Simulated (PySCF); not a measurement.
Record of a relaxation.

Compound: C4H9NO2.
Bonds: C1–C2, C2–C3, C2–C4, C2–N5, N5–O6 (double), N5–O7. Hydrogens: H8, H9, H10 on C1; H11, H12, H13 on C3; H14, H15, H16 on C4.
Bond orders are those of one Lewis drawing.

Method: PBE0-D3(BJ)/def2-TZVP geometry optimisation, gas phase in PySCF; density fitting, grid level 2; the optimiser is geomeTRIC in internal coordinates, started from a GFN2-xTB structure with every atom displaced at random (about 0.01 Å). 10 of its 11 geometries are shown. The frame can shift and turn from step to step; on so coarse a grid that alone can change the energy by a few meV, and forces under 0.02 eV/Å are noise.

Step 0: E = -9869.6820 eV, largest atomic force 2.562 eV/Å
```
atom  x, y, z in Å  |  force x, y, z in eV/Å
C1     -0.806   -0.664   -1.077   -1.111   1.170   0.097
C2     -0.035    0.020    0.039    0.994  -0.748  -0.259
C3      1.096    0.859   -0.531    0.390   0.356   1.079
C4      0.491   -0.986    1.060   -2.357   0.571   0.827
N5     -0.971    0.980    0.698   -0.212   0.042   0.957
O6     -1.211    0.842    1.878    0.009  -0.086  -0.027
O7     -1.420    1.859    0.014   -0.336   0.512  -0.511
H8     -0.161   -1.283   -1.666    0.382  -0.507  -0.234
H9     -1.641   -1.231   -0.655    0.155  -0.201  -0.139
H10    -1.247    0.116   -1.731    0.282  -0.455   0.230
H11     0.719    1.631   -1.173   -0.235   0.413  -0.363
H12     1.683    1.337    0.287   -0.356  -0.284  -0.490
H13     1.765    0.238   -1.098    0.338  -0.400  -0.248
H14     1.117   -1.689    0.593    1.027  -0.805  -0.682
H15    -0.381   -1.551    1.490    0.822   0.469  -0.289
H16     0.983   -0.479    1.883    0.209  -0.046   0.053
```

Step 1: E = -9869.7716 eV, largest atomic force 0.415 eV/Å
```
atom  x, y, z in Å  |  force x, y, z in eV/Å
C1     -0.943   -0.971   -0.670    0.098  -0.151   0.005
C2     -0.039    0.026    0.042    0.071   0.025   0.067
C3      0.798    0.818   -0.949    0.048   0.154  -0.201
C4      0.861   -0.624    1.075    0.339  -0.194  -0.141
N5     -0.988    1.010    0.740    0.276  -0.010   0.086
O6     -1.085    0.954    1.944   -0.068   0.023  -0.056
O7     -1.587    1.778    0.025   -0.164   0.066  -0.004
H8     -0.320   -1.633   -1.280   -0.091   0.040   0.076
H9     -1.493   -1.579    0.048   -0.003  -0.056   0.053
H10    -1.663   -0.475   -1.320    0.086   0.099  -0.022
H11     0.180    1.366   -1.657   -0.134  -0.092  -0.047
H12     1.448    1.551   -0.464   -0.043  -0.115   0.155
H13     1.433    0.127   -1.508   -0.022  -0.003   0.046
H14     1.466   -1.396    0.574   -0.188   0.205   0.139
H15     0.358   -1.068    1.928   -0.363  -0.144  -0.137
H16     1.544    0.110    1.495    0.160   0.153  -0.018
```

Step 2: E = -9869.8029 eV, largest atomic force 0.249 eV/Å
```
atom  x, y, z in Å  |  force x, y, z in eV/Å
C1     -0.927   -0.972   -0.658   -0.082  -0.021   0.033
C2     -0.023    0.033    0.040    0.112   0.035  -0.010
C3      0.796    0.825   -0.963   -0.013   0.094  -0.085
C4      0.864   -0.626    1.071    0.128  -0.003   0.103
N5     -0.968    1.020    0.742   -0.188  -0.154   0.053
O6     -1.071    0.961    1.944    0.108   0.030   0.023
O7     -1.603    1.765    0.032    0.041   0.079  -0.084
H8     -0.313   -1.643   -1.262    0.001   0.004   0.023
H9     -1.480   -1.572    0.067   -0.004   0.011  -0.007
H10    -1.635   -0.464   -1.313    0.011   0.000  -0.023
H11     0.156    1.352   -1.669   -0.011  -0.038   0.002
H12     1.435    1.556   -0.463   -0.003  -0.014   0.016
H13     1.436    0.135   -1.517    0.007   0.004   0.019
H14     1.460   -1.398    0.577   -0.042   0.039   0.019
H15     0.292   -1.080    1.879   -0.038  -0.047  -0.077
H16     1.550    0.098    1.516   -0.026  -0.020  -0.004
```

Step 3: E = -9869.8063 eV, largest atomic force 0.315 eV/Å
```
atom  x, y, z in Å  |  force x, y, z in eV/Å
C1     -0.922   -0.977   -0.654   -0.047   0.025   0.001
C2     -0.018    0.033    0.038   -0.042  -0.062  -0.057
C3      0.790    0.833   -0.969   -0.037   0.003   0.011
C4      0.863   -0.630    1.073   -0.033   0.064   0.063
N5     -0.968    1.015    0.739    0.253   0.181   0.047
O6     -1.032    0.982    1.946   -0.105  -0.009  -0.013
O7     -1.588    1.775    0.031   -0.083  -0.098   0.024
H8     -0.307   -1.654   -1.248    0.016  -0.029  -0.012
H9     -1.480   -1.570    0.074   -0.006   0.027  -0.015
H10    -1.622   -0.470   -1.317   -0.008  -0.023  -0.012
H11     0.136    1.343   -1.676    0.034  -0.005   0.014
H12     1.416    1.570   -0.464    0.002   0.028  -0.030
H13     1.439    0.150   -1.519    0.018  -0.005   0.006
H14     1.464   -1.393    0.578    0.041  -0.039  -0.041
H15     0.260   -1.104    1.846    0.072  -0.017   0.009
H16     1.539    0.088    1.544   -0.075  -0.043   0.005
```

Step 4: E = -9869.8104 eV, largest atomic force 0.062 eV/Å
```
atom  x, y, z in Å  |  force x, y, z in eV/Å
C1     -0.925   -0.974   -0.653   -0.015   0.034  -0.001
C2     -0.016    0.034    0.039   -0.005  -0.027   0.012
C3      0.792    0.834   -0.969   -0.012  -0.029   0.028
C4      0.866   -0.632    1.073   -0.040   0.036  -0.023
N5     -0.963    1.019    0.741   -0.004   0.062   0.004
O6     -1.040    0.990    1.947    0.043  -0.033  -0.018
O7     -1.599    1.759    0.026   -0.023  -0.010  -0.002
H8     -0.312   -1.657   -1.242    0.012  -0.018   0.003
H9     -1.488   -1.560    0.076   -0.009   0.013  -0.001
H10    -1.623   -0.468   -1.321    0.009  -0.008  -0.002
H11     0.140    1.342   -1.678    0.010  -0.001   0.001
H12     1.418    1.574   -0.468   -0.003   0.016  -0.012
H13     1.443    0.150   -1.517    0.014  -0.002   0.003
H14     1.471   -1.389    0.573    0.035  -0.015  -0.021
H15     0.269   -1.117    1.844    0.020  -0.017   0.015
H16     1.535    0.084    1.551   -0.031  -0.002   0.015
```

Step 6: E = -9869.8137 eV, largest atomic force 0.064 eV/Å
```
atom  x, y, z in Å  |  force x, y, z in eV/Å
C1     -0.930   -0.970   -0.654    0.014   0.012  -0.006
C2     -0.017    0.034    0.038   -0.026   0.004   0.015
C3      0.794    0.831   -0.968    0.019  -0.012   0.006
C4      0.864   -0.634    1.071    0.005  -0.039  -0.042
N5     -0.959    1.022    0.744   -0.050  -0.040  -0.005
O6     -1.013    1.003    1.951    0.039   0.016   0.017
O7     -1.620    1.745    0.033    0.024   0.002  -0.018
H8     -0.317   -1.668   -1.228   -0.006   0.001   0.017
H9     -1.508   -1.540    0.075   -0.011  -0.001   0.003
H10    -1.614   -0.465   -1.336    0.006   0.006  -0.005
H11     0.145    1.332   -1.684   -0.010   0.006  -0.015
H12     1.413    1.580   -0.470   -0.006   0.002   0.005
H13     1.454    0.148   -1.506   -0.004   0.006   0.002
H14     1.491   -1.369    0.561    0.006   0.027   0.011
H15     0.276   -1.146    1.830   -0.012  -0.005  -0.005
H16     1.512    0.088    1.568    0.012   0.017   0.020
```

Step 7: E = -9869.8151 eV, largest atomic force 0.036 eV/Å
```
atom  x, y, z in Å  |  force x, y, z in eV/Å
C1     -0.931   -0.970   -0.655    0.008   0.007  -0.005
C2     -0.018    0.032    0.038   -0.025  -0.003   0.025
C3      0.792    0.832   -0.967    0.016  -0.002  -0.002
C4      0.864   -0.636    1.069    0.003  -0.024  -0.024
N5     -0.957    1.022    0.745   -0.017  -0.004  -0.015
O6     -0.997    1.017    1.952    0.031  -0.002   0.001
O7     -1.624    1.737    0.032   -0.005   0.002  -0.002
H8     -0.319   -1.674   -1.220   -0.002  -0.002   0.010
H9     -1.518   -1.533    0.073   -0.007   0.001   0.000
H10    -1.608   -0.464   -1.343    0.005   0.002  -0.002
H11     0.143    1.329   -1.686   -0.002   0.002  -0.004
H12     1.407    1.583   -0.468   -0.003   0.002   0.002
H13     1.456    0.151   -1.503   -0.002   0.002   0.000
H14     1.503   -1.359    0.557    0.006   0.016   0.006
H15     0.276   -1.163    1.819   -0.005  -0.002   0.000
H16     1.501    0.087    1.579    0.001   0.006   0.010
```

Step 8: E = -9869.8163 eV, largest atomic force 0.021 eV/Å
```
atom  x, y, z in Å  |  force x, y, z in eV/Å
C1     -0.934   -0.969   -0.656    0.004   0.003  -0.005
C2     -0.020    0.031    0.038   -0.016  -0.003   0.013
C3      0.792    0.831   -0.967    0.007   0.008  -0.002
C4      0.864   -0.639    1.067    0.006  -0.011  -0.003
N5     -0.954    1.022    0.746    0.005   0.017  -0.006
O6     -0.971    1.035    1.955    0.016  -0.008   0.008
O7     -1.636    1.725    0.036   -0.010  -0.010  -0.011
H8     -0.322   -1.683   -1.210    0.000  -0.002   0.004
H9     -1.532   -1.522    0.070   -0.003   0.002  -0.001
H10    -1.600   -0.462   -1.354    0.001  -0.001  -0.002
H11     0.142    1.325   -1.688   -0.001   0.001   0.001
H12     1.401    1.587   -0.467    0.000  -0.002   0.002
H13     1.460    0.153   -1.499   -0.004  -0.001  -0.001
H14     1.517   -1.346    0.552    0.000   0.006   0.001
H15     0.277   -1.184    1.806   -0.002   0.001   0.000
H16     1.485    0.087    1.592   -0.002   0.000   0.002
```

Step 9: E = -9869.8168 eV, largest atomic force under 0.02 eV/Å
```
atom  x, y, z in Å  |  force x, y, z in eV/Å
C1     -0.936   -0.967   -0.657    0.003  -0.003  -0.006
C2     -0.021    0.030    0.038   -0.003   0.000   0.005
C3      0.791    0.832   -0.965    0.004   0.008   0.001
C4      0.863   -0.643    1.065    0.002   0.000   0.006
N5     -0.950    1.023    0.748    0.005   0.000  -0.006
O6     -0.941    1.058    1.956    0.001   0.005  -0.003
O7     -1.652    1.707    0.039   -0.011  -0.001   0.006
H8     -0.325   -1.692   -1.198    0.000  -0.001  -0.001
H9     -1.548   -1.509    0.067    0.000   0.001  -0.001
H10    -1.590   -0.460   -1.367    0.000  -0.002   0.001
H11     0.141    1.324   -1.688    0.000   0.002   0.004
H12     1.397    1.589   -0.464    0.004  -0.004   0.000
H13     1.463    0.155   -1.496   -0.003  -0.001  -0.003
H14     1.532   -1.332    0.545   -0.003  -0.004   0.000
H15     0.278   -1.207    1.790    0.000   0.002   0.002
H16     1.469    0.083    1.607    0.001  -0.003  -0.004
```

Step 10: E = -9869.8169 eV, largest atomic force under 0.02 eV/Å
```
atom  x, y, z in Å  |  force x, y, z in eV/Å
C1     -0.936   -0.966   -0.658    0.003  -0.001  -0.005
C2     -0.021    0.029    0.038    0.000  -0.002  -0.001
C3      0.791    0.833   -0.964    0.001   0.007   0.003
C4      0.863   -0.644    1.065   -0.002   0.005   0.007
N5     -0.950    1.023    0.749    0.003   0.003   0.000
O6     -0.935    1.063    1.956    0.002   0.003  -0.001
O7     -1.657    1.703    0.041   -0.006  -0.005   0.000
H8     -0.325   -1.692   -1.197    0.001   0.000  -0.001
H9     -1.550   -1.507    0.066    0.000   0.001   0.000
H10    -1.589   -0.460   -1.369   -0.001  -0.001   0.001
H11     0.141    1.326   -1.686    0.000   0.002   0.004
H12     1.399    1.588   -0.462    0.004  -0.004   0.000
H13     1.461    0.156   -1.498   -0.003  -0.001  -0.003
H14     1.532   -1.333    0.544   -0.003  -0.005  -0.002
H15     0.277   -1.209    1.789    0.000   0.002   0.002
H16     1.468    0.082    1.608    0.001  -0.003  -0.004
```

Question: Summarise the path.

Answer: The energy falls by 13.02 kJ/mol from step 0 to step 10; nine tenths of that is first reached at step 3. It falls at every step. The largest force goes from 2.562 to under 0.02 eV/Å. Among the bonds C2–N5 changes most (a near tie, within 0.001 Å, with another), from 1.493 to 1.535 Å; the atoms move by 0.059 Å rms after alignment.

Question: Follow the three bonds and two angles with the largest change from start to end.

Answer: 
```tsv
step	E above end (kJ/mol)	largest force (eV/Å)	C2–N5 (Å)	C4–H14 (Å)	C4–H15 (Å)	H14–C4–H16 (°)	H8–C1–H9 (°)
0	13.02	2.562	1.493	1.051	1.124	112.3	111.9
1	4.37	0.415	1.535	1.102	1.085	107.7	108.5
2	1.36	0.249	1.536	1.094	1.089	108.0	108.3
3	1.03	0.315	1.536	1.090	1.089	108.3	108.3
4	0.64	0.062	1.537	1.091	1.088	108.4	108.3
5	0.59	0.224	1.537	1.092	1.088	108.5	108.3
6	0.31	0.064	1.537	1.093	1.089	108.5	108.3
7	0.18	0.036	1.536	1.092	1.089	108.5	108.3
8	0.07	0.021	1.536	1.092	1.089	108.5	108.2
9	0.01	under 0.02	1.535	1.092	1.089	108.5	108.2
10	0.00	under 0.02	1.535	1.092	1.089	108.5	108.2
```

The cost below is that of the whole optimisation. The run took 6.6 min wall on Arm Neoverse V1, one thread, shared host, and the process peaked at 1.3 GiB of memory.
